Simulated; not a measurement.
The mendelevium ion Md94+, configuration [He] 2s2 2p2 3p1 (not the ground configuration). All-electron calculation, scalar-relativistic Kohn-Sham, PBE, spin-unpolarised, spherical densities, point nucleus. Program: a radial shooting solver on a logarithmic mesh with Libxc functionals.

Unscreened Slater integrals over Kohn-Sham orbitals (eV).

\begin{tabular}{lr}
integral & value \\ \hline
F0(3p,3p) & 206.07 \\
F2(3p,3p) & 101.70 \\
F0(3p,2p) & 272.56 \\
F2(3p,2p) & 72.520 \\
G0(3p,2p) & 29.514 \\
G2(3p,2p) & 32.949 \\
F0(3p,2s) & 268.51 \\
G1(3p,2s) & 23.965 \\
F0(3p,1s) & 322.11 \\
G1(3p,1s) & 37.912 \\
F0(2p,2p) & 540.69 \\
F2(2p,2p) & 253.68 \\
F0(2p,2s) & 521.87 \\
G1(2p,2s) & 306.07 \\
F0(2p,1s) & 742.43 \\
G1(2p,1s) & 138.96 \\
F0(2s,2s) & 512.82 \\
F0(2s,1s) & 739.86 \\
G0(2s,1s) & 84.411 \\
F0(1s,1s) & 2246.8 \\
\end{tabular}

Derived for the open shells (J is the average intra-shell exchange parameter used in DFT+U). 2p: J = F2/5 = 50.74 eV. 3p: J = F2/5 = 20.34 eV.

Timing: the calculation behind this needed 0.06 s of wall time on one thread (processor not recorded).
